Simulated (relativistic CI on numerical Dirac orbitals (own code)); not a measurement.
## Sg¹⁸⁺: q coefficients and field-shift factors

These numbers are calculated, not measured: Dirac-Coulomb-Breit CI, separate exchange-only KLI orbitals for each configuration, derivatives by finite differences, unscaled Slater integrals, QED left out (own radial code, finite nucleus).

CI space (outside the closed core [Xe] 4f14 5d10): 5f8 6s2, 5f10, 5f9 6s. The list is cut by size and lacks configurations that can hold low levels.

With x = (α/α₀)² − 1 an excitation energy changes as ω = ω₀ + qx; K = 2q/ω₀ is the relative enhancement. Terms are leading LS components, so labels can repeat. The field-shift factor is F = δν/δ⟨r²⟩ for the transition from the lowest level.

Lowest level 5f8 6s2 7F_6.

| Level | ω₀ (cm⁻¹) | q (cm⁻¹) | K | F (GHz/fm²) |
| --- | --- | --- | --- | --- |
| 5f8 6s2 5D_4 | 7755.0 | -4837 | -1.25 | -2.28 |
| 5f8 6s2 7F_5 | 18798.1 | 23020 | 2.45 | 17 |
| 5f8 6s2 7F_2 | 20003.5 | 2224 | 0.222 | 3.59 |
| 5f8 6s2 7F_3 | 24612.1 | 22440 | 1.82 | 17.2 |
| 5f8 6s2 7F_0 | 29404.8 | 17050 | 1.16 | 13.7 |
| 5f8 6s2 7F_1 | 30990.7 | 26480 | 1.71 | 20.3 |
| 5f8 6s2 7F_6 | 31473.2 | 5818 | 0.37 | 7.42 |
| 5f8 6s2 7F_4 | 40536.7 | 14030 | 0.692 | 13.8 |
| 5f8 6s2 5L_10 | 44844.6 | 13880 | 0.619 | 14.7 |
| 5f8 6s2 5H_7 | 45941.2 | 12070 | 0.525 | 13.5 |
| 5f8 6s2 5D_4 | 48973.3 | 36720 | 1.5 | 29.2 |
| 5f8 6s2 5H_5 | 49857.0 | 17160 | 0.689 | 17 |
| 5f8 6s2 3K_8 | 51318.2 | 14380 | 0.56 | 15.6 |

At this charge energies of transitions that change n are usually good to better than 1 %, and those within a shell (Δn = 0) to a few per cent. Terms inside the open d or f shell come out 10 to 20 % too wide with unscaled integrals.
